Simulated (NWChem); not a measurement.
Molecule: BH₂SClF₂; SMILES of its parts ClB(F)F.S

```xyz
7

B      0.6128     0.6369    -0.0120
F      1.2954     0.4159    -1.1140
F      1.1727     0.3696     1.1512
Cl    -0.8655     1.5838    -0.0666
S     -0.6192    -1.9398    -0.0753
H      0.4672    -2.6018     0.3767
H     -1.1283    -1.8092     1.1679
```
Atoms are numbered in this order, from 1.

Level: PBE0/def2-SVP (NWChem), optimised geometry, unscaled harmonic frequencies. 

Task: List the harmonic frequencies with IR intensities, and the thermochemistry.

Result: 
```json
[
 {"frequency (cm⁻¹)": "37", "IR intensity (km/mol)": "18.1"},
 {"frequency (cm⁻¹)": "65", "IR intensity (km/mol)": "12.6"},
 {"frequency (cm⁻¹)": "87", "IR intensity (km/mol)": "2.3"},
 {"frequency (cm⁻¹)": "111", "IR intensity (km/mol)": "0.9"},
 {"frequency (cm⁻¹)": "281", "IR intensity (km/mol)": "35.4"},
 {"frequency (cm⁻¹)": "307", "IR intensity (km/mol)": "2.2"},
 {"frequency (cm⁻¹)": "355", "IR intensity (km/mol)": "3.9"},
 {"frequency (cm⁻¹)": "424", "IR intensity (km/mol)": "3.6"},
 {"frequency (cm⁻¹)": "518", "IR intensity (km/mol)": "212.4"},
 {"frequency (cm⁻¹)": "689", "IR intensity (km/mol)": "45.6"},
 {"frequency (cm⁻¹)": "1186", "IR intensity (km/mol)": "0.5"},
 {"frequency (cm⁻¹)": "1241", "IR intensity (km/mol)": "425.6"},
 {"frequency (cm⁻¹)": "1450", "IR intensity (km/mol)": "296.3"},
 {"frequency (cm⁻¹)": "2723", "IR intensity (km/mol)": "1.7"},
 {"frequency (cm⁻¹)": "2747", "IR intensity (km/mol)": "0.5"}
]
```

- zero-point energy: 17.5 kcal/mol
- thermal correction to the enthalpy at 298.15 K (with zero-point energy): 23.0 kcal/mol
- heat capacity Cv: 22.7 cal/(mol K)
- entropy at 298.15 K and 1 atm (symmetry number 1): 90.7 cal/(mol K)
- dipole moment: 2.06 D

Rigid rotor and harmonic oscillator; modes under 100 cm⁻¹ make the entropy uncertain.
